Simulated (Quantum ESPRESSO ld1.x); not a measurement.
All-electron atom: Md60+ in [Kr] 4d5. All-electron calculation, Dirac Kohn-Sham, relativistic LDA (MacDonald-Vosko exchange, VWN5 correlation), spin-unpolarised, spherical densities, point nucleus; open shells fill j = l - 1/2 first. Program: ld1.x of Quantum ESPRESSO 7.5.

Normalised radial functions P(r) = r R(r) (large component), r in bohr:

```
   r/bohr * 4p1/2, o 4d5/2 (the largest magnitude, 2.34, reaches the edge; | marks zero, & curves that meet)
 0.001142                             o*
 0.001637                             o *
 0.002327                             o *
 0.003336                             o  *
 0.004743                             o    *
 0.006798                             o     *
 0.009666                             o        *
  0.01385                             |o         *
  0.01986                             | o         *
  0.02824                             |    o    *
  0.04047                             |  *     o
  0.05755                     *       |             o
  0.08249            *                |               o
   0.1173                   *         |        o
   0.1681                    o        |            *
    0.241     o                       |                          *
   0.3426        o                    |                 *
   0.4911                      o      |   *
   0.6983                            o*
```

4p1/2: eigenvalue -4738.9 eV, 2 radial nodes at r = 0.0452, 0.140 bohr, <r> = 0.251 bohr, 90 % of the charge inside 0.361 bohr. 4d5/2: eigenvalue -3885.9 eV, 1 radial node at r = 0.143 bohr, <r> = 0.274 bohr, 90 % of the charge inside 0.399 bohr.

Time and hardware: the calculation behind this took 0.68 s (wall time) on one thread of Intel Xeon at 2.6 GHz. The host was shared, so the time is rough.
